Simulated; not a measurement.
Consider the formal exchange of groups at a B–C bond: `CC(Cl)BS` + `C=CCl` → `SBCl` + `C=CC(C)Cl`.

Gas-phase electronic energies from the program, PBE0-D4/def2-TZVP geometries. CBS: MP2 limit from def2 TZ/QZ plus the TZ coupled-cluster correction, frozen cores. This one scheme is used for every species. Functionals use def2-TZVPP. B3LYP here is the variant with VWN-RPA as its local correlation; programs differ in this. Each species was taken in one conformer, which may not be the lowest.

`CC(Cl)BS`:

```xyz
11

C    -1.014    0.652    0.408
C    -0.064    0.284   -0.703
Cl    1.113    1.636   -0.990
B     0.952   -0.907   -0.518
S     1.346   -1.708    1.013
H    -1.600    1.536    0.149
H    -0.483    0.866    1.338
H    -1.707   -0.176    0.586
H    -0.600    0.183   -1.648
H     1.540   -1.328   -1.467
H     0.517   -1.037    1.832
```

`C=CCl`:

Cartesian coordinates in Å:
```
C 0.486 0.556 0.000
C -0.330 -0.472 -0.138
Cl -1.464 -0.952 1.064
H 0.492 1.170 0.891
H 1.174 0.800 -0.800
H -0.358 -1.102 -1.018
```

`SBCl`:

```xyz
5

S     1.018    0.712   -0.508
B    -0.456   -0.063    0.116
Cl   -1.963    0.814    0.028
H     1.845   -0.309   -0.225
H    -0.444   -1.154    0.589
```

`C=CC(C)Cl`:

```xyz
12

C    -0.255    0.874    1.783
C    -0.185   -0.144    0.939
C    -0.424   -0.021   -0.524
C     0.759   -0.459   -1.358
Cl   -1.858   -1.034   -0.961
H    -0.049    0.749    2.840
H    -0.525    1.870    1.447
H     0.077   -1.139    1.291
H    -0.717    1.000   -0.771
H     1.617    0.180   -1.134
H     1.028   -1.492   -1.132
H     0.532   -0.385   -2.422
```

```
             level  ΔE (kcal/mol)  difference from CCSD(T)/CBS
            PBE-D4          -25.7                          2.2
         r2SCAN-D4          -27.2                          0.7
           PBE0-D4          -27.0                          0.9
          B3LYP-D4          -26.8                          1.1
           ωB97X-V          -27.5                          0.4
           ωB97M-V          -27.5                          0.4
            B2PLYP          -28.0                         -0.1
               PBE          -26.0                          1.9
            r2SCAN          -27.3                          0.6
              PBE0          -27.3                          0.6
             B3LYP          -27.4                          0.5
     HF/def2-TZVPP          -30.4                         -2.5
    MP2/def2-TZVPP          -29.0                         -1.1
SCS-MP2/def2-TZVPP          -28.7                         -0.8
   CCSD/def2-TZVPP          -28.4                         -0.5
CCSD(T)/def2-TZVPP          -28.0                         -0.1
     HF/def2-QZVPP          -30.4                         -2.5
    MP2/def2-QZVPP          -29.0                         -1.1
SCS-MP2/def2-QZVPP          -28.8                         -0.9
      HF/CBS(def2)          -30.4                         -2.5
     MP2/CBS(def2)          -29.0                         -1.1
    CCSD/CBS(def2)          -28.3                         -0.4
       CCSD(T)/CBS          -27.9                            0
```

Largest T1 diagnostic among the species: 0.013.

From PBE to PBE0 (25 % exact exchange), in def2-TZVPP and without D4, ΔE moves by −1.2 kcal/mol. In def2-TZVPP, CCSD(T) changes the Hartree–Fock value by +2.5 kcal/mol (the triples alone add +0.4 kcal/mol) and MP2 changes it by +1.4 kcal/mol.

CCSD(T)/CBS has its own doubt, a few kJ/mol and more with outer-core shells, so smaller differences from it don't rank the levels.

Wall times of runs on species here (5 to 12 atoms): PBE-D4/def2-TZVPP single point (4 runs), 0.55 to 2.6 s each; B3LYP-D4/def2-TZVPP single point (4 runs), 0.85 to 4.9 s each; B97M-V/def2-TZVPP single point (3 runs), 1.4 to 10 s each; PBE0-D4/def2-TZVP relaxation (4 runs), 4.2 to 30 s each; PBE0-D4/def2-TZVP vibrational analysis (3 runs), 15 s to 2.8 min each; CCSD(T)/def2-QZVPP single point (2 runs), 41 s to 5.5 min each. They ran on 2 to 4 threads of various Arm Neoverse and Intel Xeon processors (where recorded). Some hosts were shared, and the program was a development build.
